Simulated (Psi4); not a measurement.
HfO$_{2}$, charge +1, doublet, geometry from GFN2-xTB (such geometries of metal compounds can be far from the true shape) (the multiplicity is a formal guess) (core potentials on Hf), atoms displaced at random by about 0.02 Å a coordinate.

Input for Psi4:
```
memory 2 GB

molecule {
1 2
Hf    0.13014576   -0.00361400    0.14432413
O     0.48893451    0.28738992   -1.65621419
O    -1.67779640   -0.23971426    0.22289049
}

set {
  basis def2-svp
  reference uks
}

optimize('b3lyp')
print_variables()
```

Question: Predict the <S^2> at the end of the optimisation from B3LYP/def2-SVP in Psi4.

Answer: 0.788

Question: Predict the nuclear repulsion energy at the geometry optimised with B3LYP/def2-SVP (not at the input geometry).

Answer: 69.2926 Eh

Question: Estimate the total energy at the end of the optimisation that B3LYP/def2-SVP returns for this input.

Answer: -198.0481 Eh

Question: Give the number of basis functions at the level B3LYP/def2-SVP.

Answer: 60

These values belong to the state on which the SCF converged, which isn't shown to be the lowest.

Question: Roughly what does it cost on one core?

Answer: very roughly 50 core-seconds.
